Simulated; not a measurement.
Family: M@Si12 hexagonal prisms. All species are isolated molecules in the gas phase. Each species was relaxed from one start; no search for lower structures was made at this level. Multiplicities of some members were assumed. In the def2 sets, heavy atoms carry core potentials.

The HOMO–LUMO gap from two functionals at the same geometries (r2SCAN-D4/def2-SVP), both: PBE-D3(BJ)/def2-TZVP and PBE0-D3(BJ)/def2-TZVP.

```
species           PBE-D3(BJ)/def2-TZVP (eV)  PBE0-D3(BJ)/def2-TZVP (eV)
----------------  -------------------------  --------------------------
M = W (W@Si12)                         1.42                        3.10
M = Ru (Ru@Si12)                       1.02                        2.77
M = Os                                 0.93                        2.57
```

Over these rows, drawn at random from the members with no instability flagged (it was tested for open shells, ions and some series alone), PBE minus PBE0-D3(BJ): mean -1.69 eV, from -1.75 eV to -1.64 eV.
